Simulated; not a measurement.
All-electron atom: At33+ in [Kr] 4d10 4f6. All-electron calculation, scalar-relativistic Kohn-Sham, SCAN, spin-polarised, spherical densities, finite nucleus; open shells are filled with parallel spins first (spin-orbit coupling, left out, can overturn this in heavy ions); meta-GGA in the generalised Kohn-Sham scheme; Fermi nuclear charge, rms radius 5.5391 fm. Program: a radial shooting solver on a logarithmic mesh with Libxc functionals.

Unscreened Slater integrals over Kohn-Sham orbitals (hartree). They are taken over the spin-up orbitals.

integral,value
"F0(4f,4f)",2.5314
"F2(4f,4f)",1.3398
"F4(4f,4f)",0.87404
"F6(4f,4f)",0.63939
"F0(4f,4d)",2.4398
"F2(4f,4d)",1.2220
"F4(4f,4d)",0.79525
"G1(4f,4d)",1.2911
"G3(4f,4d)",0.87927
"G5(4f,4d)",0.64263
"F0(4f,4p)",2.4602
"F2(4f,4p)",1.2502
"G2(4f,4p)",1.0205
"G4(4f,4p)",0.74141
"F0(4f,4s)",2.5303
"G3(4f,4s)",0.91298
"F0(4d,4d)",2.3945
"F2(4d,4d)",1.2242
"F4(4d,4d)",0.83114
"F0(4d,4p)",2.4107
"F2(4d,4p)",1.2404
"G1(4d,4p)",1.5537
"G3(4d,4p)",0.99052
"F0(4d,4s)",2.4704
"G2(4d,4s)",1.2373
"F0(4p,4p)",2.4326
"F2(4p,4p)",1.2718
"F0(4p,4s)",2.4928
"G1(4p,4s)",1.6820
"F0(4s,4s)",2.5600

Derived for the open shells (J is the average intra-shell exchange parameter used in DFT+U). 4f: F4/F2 = 0.652, F6/F2 = 0.477, J = (286 F2 + 195 F4 + 250 F6)/6435 = 0.1109 hartree.

Run time: the run behind this took 0.23 s (wall time) on one thread (processor not recorded).
